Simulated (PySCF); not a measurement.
## MgAt: energy against distance

Set-up: PySCF, scalar-relativistic core potentials, basis sets Mg def2-SVPD, At def2-SVPD with ECP60. Energies in eV from Mg + At in their ground configurations at the same level. State: ²Σ⁺ (doublet), unpaired electrons σ ↑.

| R (Å) | B97-3 | PBE0 | UHF | PBE |
| --- | --- | --- | --- | --- |
| 2.334 | -1.111 | -1.383 | -0.945 | -1.333 |
| 2.443 | -1.492 | -1.755 | -1.349 | -1.716 |
| 2.551 | -1.703 | -1.957 | -1.573 | -1.929 |
| 2.633 | -1.780 | -2.026 | -1.655 | -2.008 |
| 2.714 | -1.807 | -2.045 | -1.682 | -2.036 |
| 2.795 | -1.794 | -2.024 | -1.666 | -2.024 |
| 2.904 | -1.733 | -1.951 | -1.597 | -1.965 |
| 3.040 | -1.611 | -1.813 | -1.456 | -1.844 |
| 3.203 | -1.428 | -1.610 | -1.243 | -1.662 |
| 3.420 | -1.165 | -1.322 | -0.928 | -1.401 |

Task: Put a parabola through the three lowest points of the B97-3 curve and estimate Re, k and ωe (reduced mass 21.53 u; 1 eV/Å² = 0.16022 mdyn/Å; ωe = 1302.8·√(k/μ) cm⁻¹).

Result: Through R = 2.633, 2.714, 2.795 Å the second-order coefficient is 3.05 eV/Å², so Re ≈ 2.728 Å, k ≈ 0.977 mdyn/Å and ωe ≈ 277 cm⁻¹. A polynomial fit of higher order to the unrounded B97-3 energies gives Re = 2.725 Å, k = 0.898 mdyn/Å, ωe = 266 cm⁻¹; anharmonicity and rounding make the difference.

The higher-order fit for each curve: B97-3: Re = 2.725 Å, ωe = 266 cm⁻¹, De = 1.81 eV; PBE0: Re = 2.707 Å, ωe = 276 cm⁻¹, De = 2.04 eV; UHF: Re = 2.721 Å, ωe = 280 cm⁻¹, De = 1.68 eV; PBE: Re = 2.727 Å, ωe = 266 cm⁻¹, De = 2.04 eV.

These are scalar-relativistic numbers at best; spin–orbit coupling would shift them, the dissociation energy most. The state is the lowest determinant that a PBE0 search found; another state may lie lower at other levels.
